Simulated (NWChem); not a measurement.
System: AlH12O6 (charge +3); SMILES of its parts O.O.O.O.O.O.[Al+3]

The following NWChem deck was run.

```
start job
memory heap 200 mb stack 900 mb global 1100 mb
charge 3
geometry units angstroms noautosym nocenter noautoz
  Al     0.000085     0.000199    -0.000026
  O      1.241031    -0.691121    -1.303378
  H      1.951577    -0.194785    -1.755048
  H      1.281609    -1.606999    -1.642272
  O     -1.240980     0.691222     1.303377
  H     -1.282216     1.607146     1.642070
  H     -1.951083     0.194449     1.755267
  O     -1.226620     0.463632    -1.413702
  H     -1.093013     0.326887    -2.372230
  H     -2.104306     0.881209    -1.311230
  O     -0.819457    -1.738658     0.139446
  H     -0.568706    -2.454276     0.756085
  H     -1.565639    -2.077592    -0.393286
  O      0.819628     1.738995    -0.139503
  H      0.568383     2.454914    -0.755578
  H      1.566370     2.077565     0.392672
  O      1.226893    -0.462944     1.413659
  H      2.104005    -0.881769     1.311339
  H      1.094116    -0.324266     2.372025
end
basis spherical
  * library pcsseg-1
end
dft
  xc slater vwn_5
  iterations 150
  semidirect filesize 400000000
end
property
  shielding 3 1 2 3
end
task dft property
```

Excerpt of the output:

```
             Northwest Computational Chemistry Package (NWChem) 7.3.0
             --------------------------------------------------------

                             Geometry "geometry" -> ""
                             -------------------------

 Output coordinates in angstroms (scale by  1.889725989 to convert to a.u.)

  No.       Tag          Charge          X              Y              Z
 ---- ---------------- ---------- -------------- -------------- --------------
    1 Al                  13.0000     0.00008500     0.00019900    -0.00002600
    2 O                    8.0000     1.24103100    -0.69112100    -1.30337800
    3 H                    1.0000     1.95157700    -0.19478500    -1.75504800
    4 H                    1.0000     1.28160900    -1.60699900    -1.64227200
    5 O                    8.0000    -1.24098000     0.69122200     1.30337700
    6 H                    1.0000    -1.28221600     1.60714600     1.64207000
    7 H                    1.0000    -1.95108300     0.19444900     1.75526700
    8 O                    8.0000    -1.22662000     0.46363200    -1.41370200
    9 H                    1.0000    -1.09301300     0.32688700    -2.37223000
   10 H                    1.0000    -2.10430600     0.88120900    -1.31123000
   11 O                    8.0000    -0.81945700    -1.73865800     0.13944600
   12 H                    1.0000    -0.56870600    -2.45427600     0.75608500
   13 H                    1.0000    -1.56563900    -2.07759200    -0.39328600
   14 O                    8.0000     0.81962800     1.73899500    -0.13950300
   15 H                    1.0000     0.56838300     2.45491400    -0.75557800
   16 H                    1.0000     1.56637000     2.07756500     0.39267200
   17 O                    8.0000     1.22689300    -0.46294400     1.41365900
   18 H                    1.0000     2.10400500    -0.88176900     1.31133900
   19 H                    1.0000     1.09411600    -0.32426600     2.37202500

 Effective nuclear repulsion energy (a.u.)     514.9251840741

                              NWChem Property Module
                              ----------------------

  itol2e modified to match energy
  convergence criterion.

                                 NWChem DFT Module
                                 -----------------

 Summary of "ao basis" -> "ao basis" (spherical)
 ------------------------------------------------------------------------------
       Tag                 Description            Shells   Functions and Types
 ---------------- ------------------------------  ------  ---------------------
 Al                         pcsseg-1                10       24   4s5p1d
 O                          pcsseg-1                 7       17   3s3p1d
 H                          pcsseg-1                 3        5   2s1p

  itol2e modified to match energy
  convergence criterion.

            General Information
            -------------------
          SCF calculation type: DFT
          Wavefunction type:  closed shell.
          No. of atoms     :    19
          No. of electrons :    70
           Alpha electrons :    35
            Beta electrons :    35
          Charge           :     3
          Spin multiplicity:     1
          Use of symmetry is: off; symmetry adaption is: off
          Maximum number of iterations: 150
          AO basis - number of functions:   186
                     number of shells:    88
          Convergence on energy requested:  1.00D-07
          Convergence on density requested:  1.00D-05
          Convergence on gradient requested:  5.00D-04

              XC Information
              --------------
                        Slater Exchange Functional  1.000 local
                      VWN V Correlation Functional  1.000 local

             Grid Information
             ----------------
          Grid used for XC integration:  fine
          Radial quadrature: Mura-Knowles
          Angular quadrature: Lebedev.
          Tag              B.-S. Rad. Rad. Pts. Rad. Cut. Ang. Pts.
          ---              ---------- --------- --------- ---------
          Al                  1.25      123          10.0       770
          O                   0.60       70          12.0       590
          H                   0.35       60          13.0       590
          Grid pruning is: on
          Number of quadrature shells:  1263
          Spatial weights used:  Erf1

      Superposition of Atomic Density Guess
      -------------------------------------

 Sum of atomic energies:        -696.31819422

 Renormalizing density from      73.00 to     70

      Non-variational initial energy
      ------------------------------

 Total energy =    -679.504186
 1-e energy   =   -1902.769211
 2-e energy   =     708.339840
 HOMO         =      -1.304123
 LUMO         =      -0.781836

------------------------------------------------------------
EAF file 0: "./job.aoints.0" size=300941312 bytes
------------------------------------------------------------
               write      read    awrite     aread      wait
               -----      ----    ------     -----      ----
     calls:      574         0         0         0         0
   data(b): 3.01e+08  0.00e+00  0.00e+00  0.00e+00
   time(s): 0.00e+00  0.00e+00  0.00e+00  0.00e+00  0.00e+00
rate(mb/s): 0.00e+00  0.00e+00
------------------------------------------------------------

   convergence    iter        energy       DeltaE   RMS-Dens  Diis-err
 ---------------- ----- ----------------- --------- --------- ---------
 d= 0,ls=0.0,diis     1   -694.8060838084 -1.21D+03  1.82D-02  1.14D+01
 d= 0,ls=0.0,diis     2   -693.2397070231  1.57D+00  1.26D-02  2.77D+01
 d= 0,ls=0.0,diis     3   -695.6748751567 -2.44D+00  1.29D-03  3.93D-01
 d= 0,ls=0.0,diis     4   -695.7011797686 -2.63D-02  5.63D-04  1.99D-02
 d= 0,ls=0.0,diis     5   -695.7025847819 -1.41D-03  1.11D-04  5.69D-04
  Resetting Diis
 d= 0,ls=0.0,diis     6   -695.7026611256 -7.63D-05  4.59D-06  4.88D-06
 d= 0,ls=0.0,diis     7   -695.7026614572 -3.32D-07  2.49D-06  2.78D-07
 d= 0,ls=0.0,diis     8   -695.7026614427  1.45D-08  1.51D-06  4.67D-07

         Total DFT energy =     -695.702661442706
      One electron energy =    -1953.472247079889
           Coulomb energy =      812.415372775239
    Exchange-Corr. energy =      -69.570971212120
 Nuclear repulsion energy =      514.925184074064

 Numeric. integr. density =       69.999985452826

                       DFT Final Molecular Orbital Analysis
                       ------------------------------------

 Vector   33  Occ=2.000000D+00  E=-8.280198D-01
              MO Center= -4.5D-03, -1.1D-03, -1.6D-03, r^2= 4.4D+00
   Bfn.  Coefficient  Atom+Function         Bfn.  Coefficient  Atom+Function
  ----- ------------  ---------------      ----- ------------  ---------------
   114     -0.214145  11 O  pz              141     -0.214315  14 O  pz
   117     -0.212756  11 O  pz              144     -0.212726  14 O  pz
   112      0.200526  11 O  px              115      0.198828  11 O  px
   139      0.199684  14 O  px              142      0.198141  14 O  px
   113     -0.127106  11 O  py              116     -0.126699  11 O  py

 Vector   34  Occ=2.000000D+00  E=-8.279408D-01
              MO Center=  9.3D-03, -4.4D-03, -1.0D-02, r^2= 4.4D+00
   Bfn.  Coefficient  Atom+Function         Bfn.  Coefficient  Atom+Function
  ----- ------------  ---------------      ----- ------------  ---------------
    33      0.229442   2 O  pz               36      0.227812   2 O  pz
    60      0.227374   5 O  pz               63      0.225740   5 O  pz
    31      0.202652   2 O  px               34      0.201387   2 O  px
    58      0.201193   5 O  px               61      0.199786   5 O  px
    30      0.124526   2 O  pz               57      0.123402   5 O  pz

 Vector   35  Occ=2.000000D+00  E=-8.279058D-01
              MO Center= -5.9D-03,  5.3D-03,  9.4D-03, r^2= 4.4D+00
   Bfn.  Coefficient  Atom+Function         Bfn.  Coefficient  Atom+Function
  ----- ------------  ---------------      ----- ------------  ---------------
    86      0.271364   8 O  py              167      0.271145  17 O  py
    89      0.269213   8 O  py              170      0.269225  17 O  py
    83      0.147267   8 O  py              164      0.147153  17 O  py
   166      0.139038  17 O  px               85      0.137870   8 O  px
   169      0.138394  17 O  px               88      0.137647   8 O  px

 Vector   36  Occ=0.000000D+00  E=-5.172185D-01
              MO Center=  5.6D-05,  1.6D-04,  1.0D-05, r^2= 7.5D+00
   Bfn.  Coefficient  Atom+Function         Bfn.  Coefficient  Atom+Function
  ----- ------------  ---------------      ----- ------------  ---------------
     3      0.400471   1 Al s                27     -0.339473   2 O  s
    54     -0.339483   5 O  s                81     -0.339446   8 O  s
   108     -0.339713  11 O  s               135     -0.339679  14 O  s
   162     -0.339448  17 O  s                 2     -0.238082   1 Al s
     4      0.237287   1 Al s                43      0.166562   3 H  s

 Vector   37  Occ=0.000000D+00  E=-4.576638D-01
              MO Center=  2.2D-04,  1.4D-04,  3.7D-04, r^2= 8.6D+00
   Bfn.  Coefficient  Atom+Function         Bfn.  Coefficient  Atom+Function
  ----- ------------  ---------------      ----- ------------  ---------------
   108      0.508825  11 O  s               135     -0.508807  14 O  s
    17      0.297901   1 Al px              129     -0.298612  13 H  s
   156      0.298692  16 H  s               124     -0.285628  12 H  s
   151      0.285546  15 H  s                18      0.245323   1 Al py
    81      0.190308   8 O  s               162     -0.190478  17 O  s

 Vector   38  Occ=0.000000D+00  E=-4.576337D-01
              MO Center= -7.6D-05,  1.3D-04, -3.7D-04, r^2= 8.7D+00
   Bfn.  Coefficient  Atom+Function         Bfn.  Coefficient  Atom+Function
  ----- ------------  ---------------      ----- ------------  ---------------
    27      0.366682   2 O  s                54     -0.366625   5 O  s
    81     -0.353929   8 O  s               162      0.353838  17 O  s
    18      0.296971   1 Al py               17     -0.245390   1 Al px
   108      0.242722  11 O  s               135     -0.242688  14 O  s
    48     -0.218353   4 H  s                70      0.218274   6 H  s

------------------------------------------------------------
EAF file 0: "./job.aoints.0" size=554696704 bytes
------------------------------------------------------------
               write      read    awrite     aread      wait
               -----      ----    ------     -----      ----
     calls:     1058         7         0      7399      7399
   data(b): 5.55e+08  3.67e+06  0.00e+00  3.88e+09
   time(s): 0.00e+00  0.00e+00  0.00e+00  0.00e+00  0.00e+00
rate(mb/s): 0.00e+00  0.00e+00
------------------------------------------------------------

     Multipole analysis of the density
     ---------------------------------

     L   x y z        total         alpha         beta         nuclear
     -   - - -        -----         -----         ----         -------
     0   0 0 0      3.000000    -35.000000    -35.000000     73.000000

     1   1 0 0      0.000569     -0.005538     -0.005538      0.011644
     1   0 1 0      0.001301     -0.012651     -0.012651      0.026604
     1   0 0 1     -0.000122      0.001197      0.001197     -0.002517

     2   2 0 0     -3.157428   -157.217711   -157.217711    311.277995
     2   1 1 0      0.005770      0.038767      0.038767     -0.071764
     2   1 0 1      0.017319     -0.092742     -0.092742      0.202803
     2   0 2 0     -3.173907   -157.185098   -157.185098    311.196289
     2   0 1 1      0.031438     -0.130043     -0.130043      0.291524
     2   0 0 2     -3.161319   -157.219720   -157.219720    311.278121

          -----------------------------------------
          Chemical Shielding Tensors (GIAO, in ppm)
          -----------------------------------------

                                NWChem CPHF Module
                                ------------------

  scftype          =     RHF
  nclosed          =       35
  nopen            =        0
  variables        =     5285
  # of vectors     =        3
  tolerance        = 0.10D-03
  level shift      = 0.00D+00
  max iterations   =       50
  max subspace     =       30

 SCF residual:    2.4836966277169800E-004

Iterative solution of linear equations
  No. of variables     5285
  No. of equations        3
  Maximum subspace       30
        Iterations       50
       Convergence  1.0D-04

   iter   nsub   residual    time
   ----  ------  --------  ---------
     1      3    5.04D-05     284.0

------------------------------------------------------------
EAF file 0: "./job.aoints.0" size=551026688 bytes
------------------------------------------------------------
               write      read    awrite     aread      wait
               -----      ----    ------     -----      ----
     calls:     1051         0         0         0         0
   data(b): 5.51e+08  0.00e+00  0.00e+00  0.00e+00
   time(s): 0.00e+00  0.00e+00  0.00e+00  0.00e+00  0.00e+00
rate(mb/s): 0.00e+00  0.00e+00
------------------------------------------------------------

      Atom:    1  Al
        Diamagnetic
    789.5134      0.0018      0.0034
      0.0018    789.5098      0.0040
      0.0034      0.0040    789.5094

        Paramagnetic
   -236.8325     -0.0059     -0.0163
     -0.0059   -236.6989      0.0252
     -0.0163      0.0252   -236.8260

        Total Shielding Tensor
    552.6809     -0.0041     -0.0130
     -0.0041    552.8108      0.0292
     -0.0130      0.0292    552.6834

           isotropic =     552.7250
          anisotropy =       0.1388

          Principal Components and Axis System
                 1           2           3
              552.8175    552.6907    552.6669

      1        -0.0499      0.7569      0.6517
      2         0.9749      0.1788     -0.1330
      3         0.2172     -0.6286      0.7468

      Atom:    2  O
        Diamagnetic
    387.6065      1.2444    -12.4665
      1.2444    392.1418      5.3489
    -12.4665      5.3489    385.3157

        Paramagnetic
    -96.2450      6.5362    -15.5293
      6.5362    -82.5521      5.6436
    -15.5293      5.6436   -101.3595

        Total Shielding Tensor
    291.3615      7.7806    -27.9958
      7.7806    309.5897     10.9925
    -27.9958     10.9925    283.9562

           isotropic =     294.9691
          anisotropy =      32.1845

          Principal Components and Axis System
                 1           2           3
              316.4254    312.4170    256.0649

      1         0.6465      0.4227      0.6351
      2        -0.3524      0.9038     -0.2429
      3        -0.6767     -0.0668      0.7332

      Atom:    3  H
        Diamagnetic
     30.8428      6.8791    -10.7058
      6.8791     23.6890     -3.3724
    -10.7058     -3.3724     24.0256

        Paramagnetic
     -0.7831     -0.2627      1.3483
     -0.2627     -0.6712     -0.2821
      1.3483     -0.2821     -0.3864

        Total Shielding Tensor
     30.0596      6.6165     -9.3575
      6.6165     23.0178     -3.6545
     -9.3575     -3.6545     23.6393

           isotropic =      25.5722
          anisotropy =      21.7273

          Principal Components and Axis System
                 1           2           3
               40.0571     19.9221     16.7374

      1         0.7532     -0.1698      0.6355
      2         0.4038      0.8820     -0.2430
      3        -0.5192      0.4397      0.7329
```

Level: LDA (Slater exchange, VWN5)/pcSseg-1, GIAO. Structure relaxed at the PBE0/def2-SVP level. No frequency run checked for a minimum. The printed shielding anisotropy is the first printed principal value minus the mean of the other two.
